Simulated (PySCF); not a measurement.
## [RaF3(NH3)]− at several levels of theory

Computed with PySCF 2.14.0 (density fitting, no spin-orbit coupling) at the geometry relaxed with PBE0:

```xyz
8
[RaF3(NH3)]− (singlet)
Ra    0.1883   -0.1883    0.1883
F     1.2375    1.7443    1.2375
F    -1.7443   -1.2375    1.2375
F     1.2375   -1.2375   -1.7443
N    -1.5430    1.5430   -1.5430
H    -2.1452    2.1452   -0.9845
H    -0.9845    2.1452   -2.1452
H    -2.1452    0.9845   -2.1452
```

```
level                                                        basis    state  HOMO (eV)  gap (eV)  charge on Ra1 (e)  dipole about the centre of mass (D)  largest force component (eV/Å)
 PBE0     Ra CRENBL with ECP78, F def2-SVP, N def2-SVP, H def2-SVP  singlet      -2.46      5.01               0.78                                 4.35                            0.03
  PBE                                                     the same  singlet      -0.80      2.75               0.52                                 4.31                            0.26
 PBE0  Ra CRENBL with ECP78, F def2-TZVP, N def2-TZVP, H def2-TZVP  singlet      -3.02      5.50               1.29                                 4.16                            0.35
```

Charges are Mulliken's, which hang on the basis. The relaxation used the grid (50, 194), these runs (75, 302) or, all-electron (x2c bases, spin-free X2C Hamiltonian), (99, 590).

Problem. What does HF with Ra CRENBL with ECP78, F def2-SVP, N def2-SVP, H def2-SVP give here?

Solution. state singlet, HOMO (eV) -7.18, gap (eV) 10.88, charge on Ra1 (e) 1.23, dipole about the centre of mass (D) 4.38, largest force component (eV/Å) 0.52. Time: 2.6 s on 2 threads of Arm Neoverse V1, on a shared host, from an already converged density.

In the first row's basis the gap widens with exact exchange: 2.7 eV for PBE (none); 5.0 eV for PBE0 (a fixed share); 10.9 eV for Hartree–Fock (rising or full at long range).
